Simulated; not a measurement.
Values are calculated unless marked as measured or tabulated.
All-electron atom: Au in [Xe] 4f14 5d10 6s1.

Level of theory: scalar-relativistic Kohn-Sham, SCAN, spin-polarised, spherical densities, finite nucleus; open shells are filled with parallel spins first (spin-orbit coupling, left out, can overturn this in heavy ions); meta-GGA in the generalised Kohn-Sham scheme; Fermi nuclear charge, rms radius 5.4371 fm (a radial shooting solver on a logarithmic mesh with Libxc functionals).

Energy parts (eV):
part                       energy
total                  -517302.39
kinetic                 578511.31
electron-nucleus      -1286955.65
Hartree                 201039.69
exchange-correlation     -9897.74

Orbitals (lengths in bohr, moments of r in powers of bohr; r(90%) holds 90 % of the orbital's charge):
| orbital | occ. | eigenvalue (eV) | r(90%) | <r^2> | <r> |
|---|---|---|---|---|---|
| 1s up | 1 | -80840.34 | 0.0308 | 0.0003934 | 0.01687 |
| 1s down | 1 | -80840.32 | 0.0308 | 0.0003934 | 0.01687 |
| 2s up | 1 | -14292.12 | 0.110 | 0.005991 | 0.07110 |
| 2s down | 1 | -14292.11 | 0.110 | 0.005991 | 0.07110 |
| 2p up | 3 | -12353.98 | 0.105 | 0.005046 | 0.06424 |
| 2p down | 3 | -12353.97 | 0.105 | 0.005046 | 0.06424 |
| 3s up | 1 | -3385.990 | 0.269 | 0.03859 | 0.1837 |
| 3s down | 1 | -3385.986 | 0.269 | 0.03859 | 0.1837 |
| 3p up | 3 | -2820.558 | 0.277 | 0.03971 | 0.1850 |
| 3p down | 3 | -2820.552 | 0.277 | 0.03971 | 0.1850 |
| 3d up | 5 | -2214.811 | 0.260 | 0.03296 | 0.1678 |
| 3d down | 5 | -2214.805 | 0.260 | 0.03296 | 0.1678 |
| 4s up | 1 | -741.1585 | 0.583 | 0.1867 | 0.4069 |
| 4s down | 1 | -741.1667 | 0.583 | 0.1867 | 0.4069 |
| 4p up | 3 | -554.9108 | 0.628 | 0.2132 | 0.4331 |
| 4p down | 3 | -554.9176 | 0.628 | 0.2132 | 0.4331 |
| 4d up | 5 | -330.3239 | 0.684 | 0.2427 | 0.4583 |
| 4d down | 5 | -330.3207 | 0.684 | 0.2427 | 0.4583 |
| 4f up | 7 | -82.0364 | 0.801 | 0.3016 | 0.4987 |
| 4f down | 7 | -82.0104 | 0.801 | 0.3016 | 0.4987 |
| 5s up | 1 | -110.2996 | 1.33 | 0.9670 | 0.9284 |
| 5s down | 1 | -110.5621 | 1.33 | 0.9701 | 0.9298 |
| 5p up | 3 | -61.1007 | 1.56 | 1.303 | 1.073 |
| 5p down | 3 | -61.4066 | 1.56 | 1.303 | 1.073 |
| 5d up | 5 | -7.1011 | 2.62 | 3.256 | 1.635 |
| 5d down | 5 | -6.9233 | 2.52 | 3.064 | 1.593 |
| 6s up | 1 | -6.5673 | 4.20 | 9.073 | 2.816 |

The highest occupied level is 6s up at -6.567 eV. For comparison, the ionisation energy in NIST's Atomic Spectra Database is 9.226 eV (measured). In exact Kohn-Sham theory the highest level is minus the ionisation energy, but local and semilocal functionals leave it too shallow, through self-interaction and a potential that decays too fast; potentials with the right tail come closer. The electron density at the nucleus is 2.301e+06 e/bohr^3 (large components only). Summed over all electrons, <r^2> = 59.42 bohr^2, which gives a Langevin (diamagnetic) susceptibility term of -47.1 x 10^-6 cm^3/mol.

Run on one thread of a shared host, so times are rough (Intel(R) Xeon(R) Platinum 8375C CPU @ 2.90GHz): 0.3 s of CPU time, 0.3 s wall, 13 iterations on 2440 mesh points.

Empty levels of this run are not shown, since the potential may be unsettled where no density lies.
